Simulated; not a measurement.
`N[SiH](F)OCF` + CH₃OH → `CO[SiH](N)F` + `OCF`  (ligand exchange at the Si–O bond)

Program: an electronic-structure code. Geometries: PBE0-D4/def2-TZVP. ΔE: electronic, gas phase. CCSD(T)/CBS is the MP2 limit (def2-TZVPP, def2-QZVPP) plus CCSD(T) − MP2 in def2-TZVPP, frozen cores. This one scheme is used for every species. Functionals use def2-TZVPP. B3LYP here is the variant with VWN-RPA as its local correlation; programs differ in this. One conformer a species, not always the lowest.

```
             level  ΔE (kcal/mol)  difference from CCSD(T)/CBS
            PBE-D4           -2.0                         -0.5
           PBE0-D4           -1.8                         -0.3
           ωB97M-V           -1.7                         -0.2
               PBE           -2.1                         -0.6
             B3LYP           -1.9                         -0.4
   CCSD/def2-TZVPP           -1.6                         -0.1
CCSD(T)/def2-TZVPP           -1.6                         -0.1
     HF/def2-QZVPP           -1.5                          0.0
SCS-MP2/def2-QZVPP           -1.6                         -0.1
    CCSD/CBS(def2)           -1.5                          0.0
       CCSD(T)/CBS           -1.5                            0
```

Largest T1 diagnostic among the species: 0.011.

CCSD(T)/CBS has its own doubt, a few kJ/mol and more with outer-core shells, so smaller differences from it don't rank the levels.

Wall-clock times of runs on species here (6 to 11 atoms): PBE0-D4/def2-TZVPP single point (4 runs), 0.9 to 3.3 s each on 2 to 4 threads; wB97M-V/def2-TZVPP single point (4 runs), 3.1 to 12 s each on 2 to 4 threads; PBE0-D4/def2-TZVP relaxation (4 runs), 6 to 51 s each on 2 to 4 threads; CCSD(T)/def2-QZVPP single point, 87 s on 2 threads. The processor was Arm Neoverse V2 (where recorded). Some hosts were shared with other jobs. The program was a development build.
